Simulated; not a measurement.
Species: Rg I. Configuration: [Rn] 5f14 6d10 6f1 (a chosen configuration; the ground configuration is not known). All-electron calculation, Dirac Kohn-Sham, AM05, spin-unpolarised, spherical densities, finite nucleus; open shells fill j = l - 1/2 first; Fermi nuclear charge, rms radius 6.05 fm (estimated from 0.836 A^(1/3) + 0.57 fm). Program: a radial shooting solver on a logarithmic mesh with Libxc functionals.

Normalised radial functions P(r) = r R(r) (large component), r in bohr:

```
   r/bohr * 6d5/2, o 6f5/2 (the largest magnitude, 0.821, reaches the edge; | marks zero, & curves that meet)
 0.001981                             &
 0.002381                             &
 0.002862                             &
  0.00344                             &
 0.004168                             &
 0.005011                             &
 0.006023                             &
 0.007239                             &
 0.008702                             &
  0.01046                             &
  0.01257                             &
  0.01511                             o*
  0.01831                             o*
  0.02201                             o*
  0.02646                             o *
   0.0318                             o  *
  0.03823                             o   *
  0.04595                             o    *
  0.05523                             o     *
  0.06639                             o      *
  0.08044                             o     *
  0.09669                             o   *
   0.1162                             o*
   0.1397                          *  o
   0.1679                      *      o
   0.2019                    *        o
   0.2426                      *      o
   0.2916                          *  o
   0.3534                             o    *
   0.4248                             o          *
   0.5106                             o            *
   0.6137                             o        *
   0.7377                             &
   0.8867                  *          o
    1.066         *                   o
    1.281   *                         o
    1.552  *                          o
    1.866    *                        o
    2.243         *                   o
    2.696              *              o
    3.241                   *         o
    3.895                       *     |o
    4.682                          *  |o
    5.628                            *|o
    6.819                             * o
    8.197                             *  o
    9.853                             *    o
    11.84                             *      o
    14.24                             *        o
    17.11                             *         o
    20.57                             *       o
    24.72                             *    o
    29.96                             * o
    36.01                             *o
    43.28                             &
    52.03                             &
```

6d5/2: eigenvalue -12.253 eV, 3 radial nodes at r = 0.123, 0.312, 0.739 bohr, <r> = 1.86 bohr, 90 % of the charge inside 2.84 bohr. 6f5/2: eigenvalue -0.442 eV, 2 radial nodes at r = 0.298, 0.972 bohr, <r> = 17.4 bohr, 90 % of the charge inside 23.6 bohr.

Time and hardware: the calculation behind this took 0.69 s of wall time on one thread (processor not recorded).
